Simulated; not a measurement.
Consider the substitution at a C–C bond: `O=C([SiH3])C(F)F` + silanol → `O=C([SiH3])O[SiH3]` + difluoromethane.

Calculated with an electronic-structure code (gas phase, PBE0-D4/def2-TZVP geometries, no zero-point term in ΔE). CCSD(T)/CBS is the MP2 limit (def2-TZVPP, def2-QZVPP) plus CCSD(T) − MP2 in def2-TZVPP, frozen cores. This one scheme is used for every species. Functionals use def2-TZVPP. B3LYP here is the variant with VWN-RPA as its local correlation; programs differ in this. Each species was taken in one conformer, which may not be the lowest.

```json
{"level": "PBE-D4", "ΔE (kJ/mol)": "-57.7", "difference from CCSD(T)/CBS": "-8.7"}
{"level": "r2SCAN-D4", "ΔE (kJ/mol)": "-57.6", "difference from CCSD(T)/CBS": "-8.6"}
{"level": "PBE0-D4", "ΔE (kJ/mol)": "-56.5", "difference from CCSD(T)/CBS": "-7.5"}
{"level": "B3LYP-D4", "ΔE (kJ/mol)": "-57.2", "difference from CCSD(T)/CBS": "-8.2"}
{"level": "ωB97X-V", "ΔE (kJ/mol)": "-54.1", "difference from CCSD(T)/CBS": "-5.1"}
{"level": "ωB97M-V", "ΔE (kJ/mol)": "-51.8", "difference from CCSD(T)/CBS": "-2.8"}
{"level": "PBE", "ΔE (kJ/mol)": "-56.7", "difference from CCSD(T)/CBS": "-7.7"}
{"level": "B3LYP", "ΔE (kJ/mol)": "-55.5", "difference from CCSD(T)/CBS": "-6.5"}
{"level": "HF/def2-TZVPP", "ΔE (kJ/mol)": "-55.4", "difference from CCSD(T)/CBS": "-6.4"}
{"level": "SCS-MP2/def2-TZVPP", "ΔE (kJ/mol)": "-52.9", "difference from CCSD(T)/CBS": "-3.9"}
{"level": "CCSD(T)/def2-TZVPP", "ΔE (kJ/mol)": "-51.8", "difference from CCSD(T)/CBS": "-2.8"}
{"level": "HF/def2-QZVPP", "ΔE (kJ/mol)": "-55.4", "difference from CCSD(T)/CBS": "-6.4"}
{"level": "SCS-MP2/def2-QZVPP", "ΔE (kJ/mol)": "-51.1", "difference from CCSD(T)/CBS": "-2.1"}
{"level": "HF/CBS(def2)", "ΔE (kJ/mol)": "-55.4", "difference from CCSD(T)/CBS": "-6.4"}
{"level": "MP2/CBS(def2)", "ΔE (kJ/mol)": "-52.1", "difference from CCSD(T)/CBS": "-3.1"}
{"level": "CCSD/CBS(def2)", "ΔE (kJ/mol)": "-47.1", "difference from CCSD(T)/CBS": "1.9"}
{"level": "CCSD(T)/CBS", "ΔE (kJ/mol)": "-49.0", "difference from CCSD(T)/CBS": "0"}
```

Largest T1 diagnostic among the species: 0.016.

CCSD(T)/CBS has its own doubt, a few kJ/mol and more with outer-core shells, so smaller differences from it don't rank the levels.

Wall times of runs on species here (5 to 11 atoms): PBE-D4/def2-TZVPP single point (4 runs), 0.5 to 2.7 s each on 2 to 4 threads; B97M-V/def2-TZVPP single point (2 runs), 1.3 to 3.5 s each on 2 threads; r2SCAN-D4/def2-TZVPP single point (4 runs), 0.9 to 5.5 s each on 2 to 4 threads; PBE0-D4/def2-TZVP vibrational analysis (2 runs), 7 to 22 s each on 2 threads; PBE0-D4/def2-TZVP relaxation (4 runs), 2.4 to 34 s each on 2 to 4 threads; CCSD(T)/def2-TZVPP single point (4 runs), 2.5 s to 4 min each on 2 to 4 threads. The processor was Arm Neoverse V1 (where recorded). Some hosts were shared, so the times are rough. The program was a development build.
